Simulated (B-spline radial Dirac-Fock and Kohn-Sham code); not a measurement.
# Isotope-shift constants of the inner levels of Fr

System: atomic francium, configuration [Rn] 7s1.

These are calculated numbers from a radial B-spline solver; the model is first-order field-shift and mass-shift constants from Dirac-Fock ground and hole states with a Fermi nucleus; the mass shift has no relativistic recoil terms. A binding energy shifts by δE = F·δ⟨r²⟩ + (K_N + K_S)·δ(1/M); F is taken for a change of radius at fixed skin thickness and so holds the higher radial moments.

```tsv
level	F (meV/fm²)
K (1s)	-2619
L1 (2s)	-420.4
L2 (2p1/2)	-19.89
L3 (2p3/2)	15.43
M1 (3s)	-98.12
M2 (3p1/2)	-4.904
M3 (3p3/2)	4.687
M4 (3d3/2)	4.403
M5 (3d5/2)	4.130
```

The mass shift is not given and not included below: at this Z its relativistic corrections are large. It matters little for K lines but can be comparable with the field shift of L lines.

Field shifts alone in meV from A = 223 (mass 223.0197 u, rms radius 5.6951 fm); radii from Angeli and Marinova (2013).

```
  A  mass (u)  radius (fm)      Kα1      Kα2      Kβ1    Lα1
202  202.0033       5.5505  +4283.4  +4225.9  +4265.9  -18.4
203  203.0009        5.556  +4122.5  +4067.2  +4105.6  -17.7
205  204.9986       5.5609  +3979.0  +3925.6  +3962.7  -17.1
207  206.9969        5.572  +3653.5  +3604.5  +3638.6  -15.7
208  207.9971       5.5729  +3627.0  +3578.4  +3612.2  -15.6
209  208.9959       5.5799  +3421.4  +3375.5  +3407.4  -14.7
212  211.9962       5.5915  +3080.0  +3038.8  +3067.5  -13.2
221  221.0143        5.679        ?        ?        ?      ?
224  224.0233       5.7061   -330.4   -325.9   -329.0   +1.4
227  227.0319       5.7335  -1156.0  -1140.5  -1151.3   +5.0
```

Task: What are the shifts for A = 221?

Result: Kα1 +482.4 meV; Kα2 +475.9 meV; Kβ1 +480.4 meV; Lα1 -2.1 meV.
